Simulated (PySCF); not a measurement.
The PySCF input:
```python
from pyscf import gto, scf, mp

mol = gto.M(
    atom='''
F     2.61961399   -0.16167968    0.51722906
C     1.29270948    0.23703580    0.65338783
F     1.27846866    1.56940562    0.29804702
C     0.32933436   -0.58038697   -0.06206978
F     0.15274132   -1.84779103    0.53246313
C    -0.97651162    0.00065765   -0.37030286
F    -1.73856647    0.55997130    0.67387771
F    -0.90852864    1.00925083   -1.26397875
F    -1.83408364   -0.90069473   -0.90498166
''',
    basis='def2-svp',
    charge=-1,
    spin=1,
    verbose=4,
)

mf = scf.UHF(mol)
mf.kernel()

pt = mp.MP2(mf, frozen=9)
pt.kernel()
print('E(MP2) = %.10f' % pt.e_tot)
```

Problem. What does this run give for the SCF-reference HOMO energy, SCF-reference Mulliken (on the basis functions themselves) charges in atom order, MP2 correlation energy?

Solution. 
SCF-reference HOMO energy: -3.40 eV
SCF-reference Mulliken (on the basis functions themselves) charges in atom order: F1 -0.40, C2 0.54, F3 -0.38, C4 -0.14, F5 -0.44, C6 0.91, F7 -0.40, F8 -0.34, F9 -0.34
MP2 correlation energy: -1.4671 Eh

These values belong to the state on which the SCF converged, which isn't shown to be the lowest.
